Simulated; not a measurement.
Reactions of `F[B]([AlH2])[SiH3]`.

Calculated with an electronic-structure code (gas phase, PBE0-D4/def2-TZVP geometries, no zero-point term in ΔE). CCSD(T)/CBS is the MP2 limit (def2-TZVPP, def2-QZVPP) plus CCSD(T) − MP2 in def2-TZVPP, frozen cores. This one scheme is used for every species. Functionals use def2-TZVPP. For Br outer-core shells are correlated without core-valence functions, which leaves a few kJ/mol of doubt a bond. Scalar relativity is left out up to krypton. One conformer a species, not always the lowest. Close contacts that the SMILES don't draw, and that count in the energies: Al···N 2.15 Å in `NC(F)[B](F)[AlH2]`.

```csv
reaction,r2SCAN-D4 (kJ/mol),MP2/CBS(def2) (kJ/mol),ωB97M-V (kJ/mol)
`F[B]([AlH2])[SiH3]` + `[OH][AlH2]` → `F[B]([AlH2])[O][AlH2]` + SiH₄,-190,-197,-196
`F[B]([AlH2])[SiH3]` + `CS[Si]O` → `CS[Si]O[SiH3]` + `F[BH][AlH2]`,-107,-124,-115
`F[B]([AlH2])[SiH3]` + `C=CC[O][AlH2]` → `F[B]([AlH2])[O][AlH2]` + `C=CC[SiH3]`,-275,-293,-279
`F[B]([AlH2])[SiH3]` + `NCF` → `NC(F)[B](F)[AlH2]` + SiH₄,-64,-67,-70
`F[B]([AlH2])[SiH3]` + `CO[Si](N)(F)Cl` → `CO[Si](N)([SiH3])Cl` + `F[B](F)[AlH2]`,-39,-41,-39
`F[B]([AlH2])[SiH3]` + HBr → `FB([SiH3])Br` + `[AlH3]`,-134,-146,-135
`F[B]([AlH2])[SiH3]` + CH₄ → `C[B](F)[AlH2]` + SiH₄,-30,-38,-37
`F[B]([AlH2])[SiH3]` → `F[BH][AlH2]` + `[SiH2]`,238,224,206
`F[B]([AlH2])[SiH3]` + NH₃ → `NB(F)[SiH3]` + `[AlH3]`,-180,-185,-185
`F[B]([AlH2])[SiH3]` + `BOCO` → `BOCO[SiH3]` + `F[BH][AlH2]`,-98,-116,-107
```

Problem. Give the CCSD(T)/CBS values in the same order. (Estimate.)

Solution. Computed: -191, -116, -277, -63, -37, -133, -32, 212, -176, -106 kJ/mol.

Largest T1 diagnostic: 0.015, for `F[B]([AlH2])[SiH3]`.

Wall times of runs on species here (2 to 14 atoms): PBE0-D4/def2-TZVPP single point (24 runs), 0.25 to 4.7 s each on 2 to 4 threads, plus one NVIDIA H100 GPU for one of the runs; PBE0-D4/def2-TZVP vibrational analysis (21 runs), 0.9 s to 3.3 min each on 2 to 4 threads. They ran on various AMD EPYC, Arm Neoverse and Intel Xeon processors (where recorded). Some hosts and some GPUs were shared, so the times are rough. The program was a development build.
